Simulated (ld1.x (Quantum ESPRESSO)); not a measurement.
**PBE PAW dataset for curium, scalar-relativistic all-electron reference.**

ld1.x (Quantum ESPRESSO) 7.5 input, shortened:

```
&input
   title='Cm', zed=96., rel=1, dft='PBE', iswitch=3,
   config='[Rn] 5f7 6d1 7s1.5 7p0'
 /
 &inputp
   pseudotype=3, lpaw=.true., tm=.true., lloc=-2, rcloc=2.85,
   nlcc=.true., new_core_ps=.true.,
   which_augfun='PSQ', rmatch_augfun=2.60
 /
6
7S  1  0   1.50   0.00  2.45  3.30  0.0
7S  1  0   0.00  -0.10  2.45  3.30  0.0
7P  2  1   0.00   0.00  3.60  4.45  0.0
7P  2  1   0.00   0.75  3.60  4.45  0.0
6D  3  2   1.00   0.00  2.30  3.15  0.0
6D  3  2   0.00   0.10  2.30  3.15  0.0
 &test
   configts(1)='6d1 7s1.5 7p0'
 /
```

All-electron outer shells of the reference configuration (PBE, scalar-relativistic, ld1.x):

| shell | level (eV) | outermost node (bohr) | outermost maximum (bohr) |
| --- | --- | --- | --- |
| 5f | -9.86 | 0.40 | 0.91 |
| 7s | -7.12 | 1.60 | 3.19 |
| 6d | -4.79 | 0.98 | 2.22 |
| 7p | -3.19 | 2.05 | 4.47 |

What the tests gave:

```
Cutoffs needed                            : 8 Ry and 10 Ry (the cutoffs (Ry, on a coarse ladder) from which the occupation-weighted sum of valence levels, in a spherical-Bessel basis at the reference potential, stays within 10 and 1 mRy of its value at 400 Ry)
Ghost test                                : no extra level below or beside the all-electron valence levels (s, p, d, f tested) (spherical-Bessel basis up to 400 Ry, 20 bohr box)
Configuration tests                       : test run stopped at test 1 of 7 (negative rho)
Lowest eigenvalue of the overlap operator : 0.24 (d channel)
Density cutoff estimated by the generator : 77 Ry
```

Generation and tests took about 1.7 s on one core of a shared server CPU.
